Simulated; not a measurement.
Reactions of C₃H₈B₂S (`BSC=CBC`).

Isolated molecules relaxed with PBE0-D4/def2-TZVP; ΔE leaves out vibrations. CBS: MP2 limit from def2 TZ/QZ plus the TZ coupled-cluster correction, frozen cores. This one scheme is used for every species. Double bonds are as drawn, so ΔE can hold a change between cis and trans. Functionals use def2-TZVPP. One conformer a species, not always the lowest.

```csv
reaction,ωB97X-V (kJ/mol),PBE0-D4 (kJ/mol),CCSD(T)/CBS(def2) (kJ/mol)
`BS/C=C/BC` + `O[SiH2][SiH3]` → `CBO[SiH2][SiH3]` + `BSC=C`,-112,-105,-110
`BS/C=C/BC` + `O[SiH](O)F` → `CBO[SiH](O)F` + `BSC=C`,-109,-102,-107
`BS/C=C/BC` + `N[SiH](O)F` → `CBO[SiH](N)F` + `BSC=C`,-110,-102,-107
`BS/C=C/BC` + PH₃ → `CBP` + `BSC=C`,3,1,3
```

Largest T1 diagnostic: 0.015, for `CBP`.

Wall times of runs on species here: PBE0-D4/def2-TZVP vibrational analysis (7 runs), 8.5 s to 4.1 min each. They ran on 2 to 4 threads of various AMD EPYC, Arm Neoverse and Intel Xeon processors (where recorded). Some shared hosts; development build.
